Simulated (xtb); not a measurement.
C₄H₁₁O₂ (SMILES COCC[OH+]C), charge +1, singlet, at a GFN2-xTB geometry, atoms displaced at random by about 0.06 Å a coordinate; GFN2-xTB (xtb).

This input is right and runs as meant.

xtb was given this input:
```
$ xtb mol.xyz --gfn 2 --chrg 1 --uhf 0 --ohess --json

# file mol.xyz
17

C     -2.21656245    -1.09561829    -0.18764772
O     -1.13553894    -0.57813764     0.53097911
C     -0.75127554     0.76844092     0.37826202
C      0.31371223     0.95776556    -0.56422516
O      1.68227502     0.67856674    -0.13199700
C      1.82712254    -0.70385439     0.11913099
H     -3.04245851    -0.47334381     0.19321611
H     -2.29640923    -2.18100933     0.09326209
H     -2.01846972    -0.89091497    -1.21392283
H     -0.35927022     1.11656004     1.38355775
H     -1.64084493     1.33748972     0.17912323
H      0.34791054     2.17026186    -0.73545644
H      0.08967619     0.47489239    -1.44395653
H      2.28401924     1.04823934    -0.57366530
H      2.77022060    -0.77132824     0.59568409
H      1.10321012    -1.12078041     0.62311657
H      2.02968019    -1.30427027    -0.87444618
```

It converges to -21.81898 Eh.

Edit:
```diff
-$ xtb mol.xyz --gfn 2 --chrg 1 --uhf 0 --ohess --json
+$ xtb mol.xyz --gfn 2 --chrg 1 --uhf 0 --ohess --charge=0 --json
```

Q: What does the program do after this edit?

A: An option is misspelt. The program ignores the option; the run is otherwise unchanged.

Edit:
```diff
-$ xtb mol.xyz --gfn 2 --chrg 1 --uhf 0 --ohess --json
+$ xtb mol.xyz --gfn 3 --chrg 1 --uhf 0 --ohess --json
```

Q: Predict the outcome of the edited job.

A: --gfn 3 names no method. The program accepts it and gives the same energy as the correct input, -21.81898 Eh, so here the slip does no harm.

Edit:
```diff
-$ xtb mol.xyz --gfn 2 --chrg 1 --uhf 0 --ohess --json
+$ xtb mol.xyz --gfn 2 --chrg 1 --uhf 0 --hess --json
```

Q: What happens when this is run?

A: --hess was run on a geometry that wasn't optimised. The run ends without an error, but with the wrong result: -21.74607 Eh against -21.81898 Eh for the correct input (45.75 kcal/mol). Signs: gap 7.19 eV in place of 6.96 eV; gradient norm 0.384 Eh/bohr in place of 0.001 Eh/bohr.
